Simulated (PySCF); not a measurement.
Isomers of CH9ClSi3.

All values: B3LYP/def2-SVPD (PySCF) at GFN2-xTB geometries, gas phase, one conformer each. Core orbitals are frozen in the response; Δα² is half the sum of the squared differences of the principal polarisabilities.

Problem. Rank by HOMO energy, lowest first.
A. `[SiH3:1][CH:2]([SiH3:3])[SiH2:4][Cl:5]` with Si1–C2–Si4–Cl5 60°
B. `[SiH3]C([SiH3])(Cl)[SiH3]`
C. `[CH3:1][SiH2:2][Si@H:3]([SiH3:4])[Cl:5]` with C1–Si2–Si3–Si4 -70°

Solution. A (-8.41 eV), B (-7.90 eV), C (-7.67 eV).

Problem. Rank by polarisability anisotropy Δα, lowest first.
A. `[CH3:1][SiH2:2][Si@H:3]([SiH3:4])[Cl:5]` with C1–Si2–Si3–Si4 -70°
B. `[SiH3:1][SiH2:2][SiH2:3][CH2:4][Cl:5]` with Si1–Si2–Si3–C4 32°, Si2–Si3–C4–Cl5 54°
C. `[CH3:1][SiH2:2][SiH2:3][SiH2:4][Cl:5]` with C1–Si2–Si3–Si4 30°, Si2–Si3–Si4–Cl5 42°
D. `[SiH3]C([SiH3])([SiH3])Cl`

Solution. D (0.36 Å³), B (3.80 Å³), C (4.16 Å³), A (4.65 Å³).

All values together:

```
                   SMILES  μ (D)  HOMO (eV)  LUMO (eV)  α (Å³)  Δα (Å³)
    C[SiH2][SiH2][SiH2]Cl   1.33      -7.96      -1.02   16.73     4.16
  C[SiH2][Si@H]([SiH3])Cl   2.03      -7.67      -1.29   16.98     4.65
[SiH3]C([SiH3])([SiH3])Cl   1.30      -7.90      -0.77   15.88     0.36
    [SiH3][SiH2][SiH2]CCl   1.44      -7.88      -0.91   16.96     3.80
  [SiH3]C([SiH3])[SiH2]Cl   1.29      -8.41      -0.39   15.68     4.17
```

Conformers: `[CH3:1][SiH2:2][SiH2:3][SiH2:4][Cl:5]` with C1–Si2–Si3–Si4 30°, Si2–Si3–Si4–Cl5 42°; `[CH3:1][SiH2:2][Si@H:3]([SiH3:4])[Cl:5]` with C1–Si2–Si3–Si4 -70°; `[SiH3:1][SiH2:2][SiH2:3][CH2:4][Cl:5]` with Si1–Si2–Si3–C4 32°, Si2–Si3–C4–Cl5 54°; `[SiH3:1][CH:2]([SiH3:3])[SiH2:4][Cl:5]` with Si1–C2–Si4–Cl5 60°.

Run times: 5 timed runs behind this (TDDFT B3LYP/def2-SVPD; inputs of 14 atoms) took 43 to 55 s of wall time each (median 48 s), on one thread of Arm Neoverse N1 (where recorded). Some hosts were shared with other jobs.
